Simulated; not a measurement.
Reactions of Br₂ClHSi (`Cl[SiH](Br)Br`).

Gas-phase electronic energies from the program, PBE0-D4/def2-TZVP geometries. CBS: MP2 limit from def2 TZ/QZ plus the TZ coupled-cluster correction, frozen cores. This one scheme is used for every species. DFT in def2-TZVPP. For Br outer-core shells are correlated without core-valence functions, which leaves a few kJ/mol of doubt a bond. Scalar relativity is left out up to krypton. Each species was taken in one conformer, which may not be the lowest.

```
                                          reaction  RPA@PBE/def2-TZVPP (kJ/mol)
                 `Cl[SiH](Br)Br` → Br₂ + `[SiH]Cl`                          430
     `Cl[SiH](Br)Br` + HBr → `Br[SiH](Br)Br` + HCl                            5
                `Cl[SiH](Br)Br` → `Br[Si]Br` + HCl                          208
`Cl[SiH](Br)Br` + SiH₄ → `[SiH3][SiH](Cl)Br` + HBr                           84
      `Cl[SiH](Br)Br` + H–F → `F[SiH](Br)Br` + HCl                          -51
      `Cl[SiH](Br)Br` + CH₄ → `C[SiH](Br)Br` + HCl                           79
              `Cl[SiH](Br)Br` → `ClBr` + `[SiH]Br`                          466
`Cl[SiH](Br)Br` + SiH₄ → `[SiH3][SiH](Br)Br` + HCl                           86
         `Cl[SiH](Br)Br` + H₂ → `Cl[SiH2]Br` + HBr                           59
      `Cl[SiH](Br)Br` + NH₃ → `N[SiH](Cl)Br` + HBr                           20
```

Question: Give the CCSD(T)/CBS values in the same order. (Estimate.)

Answer: Computed: 476, 3, 235, 90, -42, 85, 511, 89, 73, 27 kJ/mol.

Largest T1 diagnostic: 0.013, for `[SiH]Cl`.

Wall times of runs on species here (2 to 8 atoms): PBE0-D4/def2-TZVPP single point (20 runs), 0.05 to 7 s each; CCSD(T)/def2-TZVPP single point (20 runs), 0.1 s to 5.3 min each; PBE0-D4/def2-TZVP relaxation (20 runs), 0.15 to 42 s each; PBE0-D4/def2-TZVP vibrational analysis (20 runs), 0.15 s to 4.1 min each. They ran on 2 to 4 threads of various AMD EPYC, Arm Neoverse and Intel Xeon processors (where recorded). Some hosts were shared, so the times are rough. The program was a development build.
